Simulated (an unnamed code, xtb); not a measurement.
# C4HF3O: which of two isomers lies lower

We compare I, `O=CC#CC(F)(F)F`, a singlet, with II, `O=C=CC(F)=C(F)F`, a singlet. Both are isolated molecules in the gas phase, relaxed with B3LYP/def2-SVP; each stands in its lowest conformer found.

**Question.** Estimate which is lower in electronic energy at CCSD(T)/def2-SVP + ΔMP2/def2-TZVPP, and by roughly how much.

**Answer.** Too close to call at this level: CCSD(T)/def2-SVP + ΔMP2/def2-TZVPP gives E(II) − E(I) = −0.031 eV.

Level by level:

```json
{"level": "GFN2-xTB", "geometry": "GFN2-xTB", "E(II) − E(I) (eV)": "−0.851", "departure from the last row (eV)": "−0.821", "job, with rough time for the two": "optimisation"}
{"level": "HF/STO-3G", "geometry": "GFN2-xTB", "E(II) − E(I) (eV)": "−0.071", "departure from the last row (eV)": "−0.040", "job, with rough time for the two": "single point, 0.51 s"}
{"level": "r2SCAN-D4/def2-SVP", "geometry": "GFN2-xTB", "E(II) − E(I) (eV)": "−0.385", "departure from the last row (eV)": "−0.355", "job, with rough time for the two": "single point, 3.4 s"}
{"level": "B3LYP/def2-SVP", "geometry": "B3LYP/def2-SVP", "E(II) − E(I) (eV)": "−0.303", "departure from the last row (eV)": "−0.273", "job, with rough time for the two": "optimisation, 37 s"}
{"level": "HF/def2-SVP", "geometry": "B3LYP/def2-SVP", "E(II) − E(I) (eV)": "+0.104", "departure from the last row (eV)": "+0.135", "job, with rough time for the two": "part of the CCSD(T) run"}
{"level": "MP2/def2-SVP", "geometry": "B3LYP/def2-SVP", "E(II) − E(I) (eV)": "+0.078", "departure from the last row (eV)": "+0.109", "job, with rough time for the two": "part of the CCSD(T) run"}
{"level": "CCSD(T)/def2-SVP", "geometry": "B3LYP/def2-SVP", "E(II) − E(I) (eV)": "+0.023", "departure from the last row (eV)": "+0.053", "job, with rough time for the two": "single point"}
{"level": "CCSD(T)/def2-SVP + ΔMP2/def2-TZVPP", "geometry": "B3LYP/def2-SVP", "E(II) − E(I) (eV)": "−0.031", "departure from the last row (eV)": "", "job, with rough time for the two": "single point, 69 s"}
```

As drawn, II has 2 C=C in place of 1 C–C, 1 C≡C.

The largest departure from CCSD(T)/def2-SVP + ΔMP2/def2-TZVPP is that of GFN2-xTB, 0.821 eV. The last row adds to CCSD(T) the change of the MP2 difference between the two basis sets, here −0.053 eV.

With thermal terms from frequencies at re-optimised GFN2-xTB minima (ideal gas, soft modes damped towards free rotors, one conformer each, 298.15 K, 1 atm): on the last row, ΔE + ΔZPE = 0.000, ΔH = −0.008, ΔG = +0.028 eV.

The correlated steps freeze 8 core orbitals. Programs: unnamed code, xtb 6.7.1; the last row on 2 threads of Intel(R) Xeon(R) Processor @ 2.70GHz on a shared host.
